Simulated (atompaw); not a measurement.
## Pseudopotential generation for lead: PAW (atompaw), PBE, scalar-relativistic.

```json
{
  "Element": "lead (Pb)",
  "Generator": "atompaw 4.2.0.5",
  "Type": "PAW",
  "Functional": "PBE",
  "Relativity": "scalar-relativistic",
  "Frozen core": "[Xe] 4f14",
  "Valence charge": "14",
  "Reference configuration": "5d10 6s2 6p2",
  "Partial waves": "6s (bound): rc 2.20 bohr; 6s channel at 0.1 Ry: rc 2.20 bohr; 6p (bound): rc 2.20 bohr; 6p channel at -0.02 Ry: rc 2.20 bohr; 5d (bound): rc 2.20 bohr; 5d channel at 0.35 Ry: rc 1.75 bohr",
  "Local potential": "troulliermartins scheme with l = 3 at -0.5 Ry, radius 1.95 bohr",
  "Core correction": "smooth core density matched at 1.65 bohr",
  "Augmentation charge": "sinc compensation charge, radius 1.95 bohr; PAW radius 2.20 bohr; waves and projectors: custom rrkj gramschmidtortho"
}
```

All-electron outer shells of the reference configuration (PBE, scalar-relativistic, ld1.x):

| shell | level (eV) | outermost node (bohr) | outermost maximum (bohr) |
| --- | --- | --- | --- |
| 4f | -132.89 | – | 0.35 |
| 5p | -85.83 | 0.49 | 0.88 |
| 5d | -21.18 | 0.52 | 1.07 |
| 6s | -12.04 | 1.01 | 1.95 |
| 6p | -3.50 | 1.18 | 2.67 |

Results:

| Item | Value |
| --- | --- |
| Cutoffs needed | 25 Ry and 40 Ry (the cutoffs (Ry, on a coarse ladder) from which the occupation-weighted sum of valence levels, in a spherical-Bessel basis at the reference potential, stays within 10 and 1 mRy of its value at 400 Ry) |
| Ghost test | ghost states, extra bound levels that the all-electron valence spectrum of the same l lacks: s at -52.6 eV, p at -26.0 eV; a true bound ghost makes a file unfit for plane-wave use (spherical-Bessel basis up to 400 Ry, 20 bohr box) |
| Lowest eigenvalue of the overlap operator | 0.29 (s channel) |
| Overlap eigenvalues printed by atompaw (projector basis) | 0.0573, 0.879, 0.913, 2.07, 11.2, 16.7 |
| Share of each valence orbital outside the PAW sphere | 6s 50 %, 6p 82 %, 5d 6 % |

Generation and tests took about 17 s on one core of a shared server CPU.
